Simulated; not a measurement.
**Worked example: the barrier**

An elementary step of C₂H₈Cl₃Si₂, doublet (SiCl₃ ([Cl][Si]([Cl])[Cl]) + C₂H₈Si (C[SiH2]C) → SiHCl₃ ([Cl][SiH]([Cl])[Cl]) + C₂H₇Si ([CH3][SiH][CH3]); bonds formed: H1–Si5; bonds broken: H1–Si2). “Start” is the structure reached by relaxing down from the saddle towards the reactants; PBE0-D4/def2-TZVP structures. The saddle:

H1  (0.956, 0.044, 0.883)
Si2  (-0.249, -1.118, -0.070)
C3  (0.193, -0.807, -1.860)
C4  (-1.926, -0.433, 0.396)
Si5  (1.614, 1.489, 1.305)
Cl6  (0.091, 2.638, 2.059)
Cl7  (2.268, 2.365, -0.430)
Cl8  (3.156, 1.476, 2.655)
H9  (-0.128, -2.563, 0.283)
H10  (-0.534, -1.279, -2.528)
H11  (0.203, 0.265, -2.073)
H12  (1.181, -1.207, -2.096)
H13  (-1.962, 0.646, 0.230)
H14  (-2.716, -0.896, -0.204)
H15  (-2.147, -0.619, 1.449)
(Å)

Program: an electronic-structure code. Basis: def2-TZVPP and def2-QZVPP. Cores are frozen in the correlated methods; orbitals are unrestricted.

Energies in eV:

| quantity | saddle | start |
| --- | --- | --- |
| Hartree–Fock, triple zeta (X = 3) | -55428.35477 | -55429.06836 |
| Hartree–Fock, quadruple zeta (X = 4) | -55429.98542 | -55430.69953 |
| MP2 correlation, X = 3 | -31.78027 | -31.54173 |
| MP2 correlation, X = 4 | -34.52954 | -34.27870 |
| CCSD(T) correlation, X = 3 | -35.83746 | -35.57020 |

Q: Work out the barrier at the basis limit: extrapolate Hartree–Fock as E(X) = E∞ + A exp(−7.88 √X) and the MP2 correlation as E(X) = E∞ + B X^−2.97 (the exponents that Neese and Valeev fitted for def2-TZVPP and QZVPP), then add CCSD(T) − MP2 in triple zeta.

A: Each step is linear, so take the differences first (saddle − start): Hartree–Fock 0.71359 (X = 3) and 0.71411 (X = 4); MP2 correlation -0.23854 and -0.25084; CCSD(T) correlation -0.26726.
Two points give E∞ = E(4) + w [E(4) − E(3)], with w = 1/(exp(7.88 (2 − √3)) − 1) = 0.1377 for Hartree–Fock and w = 1/((4/3)^2.97 − 1) = 0.7407 for the correlation.
Hartree–Fock: 0.71411 + 0.1377 × 0.00052 = 0.7142 eV.
MP2 correlation: -0.25084 + 0.7407 × (-0.01230) = -0.2600 eV.
CCSD(T) − MP2: -0.26726 − (-0.23854) = -0.0287 eV.
Sum: 0.7142 + (-0.2600) + (-0.0287) = 0.4255 eV, or 9.81 kcal/mol. Plain CCSD(T) in triple zeta gives 0.4463 eV, so the larger basis shifts the result by -0.0208 eV.

The T1 diagnostic stays at or below 0.012. ⟨S²⟩ of the unrestricted Hartree–Fock references: 0.75 to 0.77 (a pure state has 0.75).

Radical steps of this kind take place in plasma deposition and etching.

Labels in which every atom is bracketed show which atoms are joined, not bond orders.

For scale, one of the runs: CCSD(T)/def2-TZVPP, 384 basis functions, launched by `dft run in.yaml --threads 4 --pin off --events-out ev --progress --plain --max-ram 66560MiB --backend cuda --devices 0, --max-vram 37GiB`. The run took 77 s on 4 CPU threads of an AMD EPYC 7R13 and a share of one NVIDIA H100 (shared host), with 1.6 GiB of host memory at its peak.
